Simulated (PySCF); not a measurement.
**Electron correlation in Cm⁵⁸⁺ (curium, charge +58)**

[Kr] 4d2, high-spin 3F determinant. Computed with PySCF 2.14 in an even-tempered Gaussian basis (18 s from 8.9 bohr⁻², ratio 2.5; 14 p from 12 bohr⁻², ratio 2.5; 8 d from 12 bohr⁻², ratio 2.5; 4 f from 47 bohr⁻², ratio 2.7; 3 g from 70 bohr⁻², ratio 2.7), with scalar relativity by spin-free X2C-1e. Frozen: [Ar] 3d10; 10 electrons correlated; the 36 highest virtual orbitals of each spin left out.

MP2 pair energies summed by pair of shells (mhartree):

| pair | energy | share (%) |
| --- | --- | --- |
| 4p-4p | -164.75 | 58.3 |
| 4p-4d | -65.76 | 23.3 |
| 4s-4p | -30.84 | 10.9 |
| 4s-4d | -11.15 | 3.9 |
| 4s-4s | -7.65 | 2.7 |
| 4d-4d | -2.44 | 0.9 |

Total MP2 correlation energy: -282.58 mhartree.

At this charge the one-electron X2C treatment keeps the bare 1/r₁₂, with no two-electron picture change or Breit term. The effect here is smaller than on the frozen 1s shell; and a scalar Hamiltonian misses the large spin-orbit splitting of the p shells, which matters for ns² → np² pairs.

Spin-orbit coupling is strong in this species, so the high-spin LS determinant is a model state.
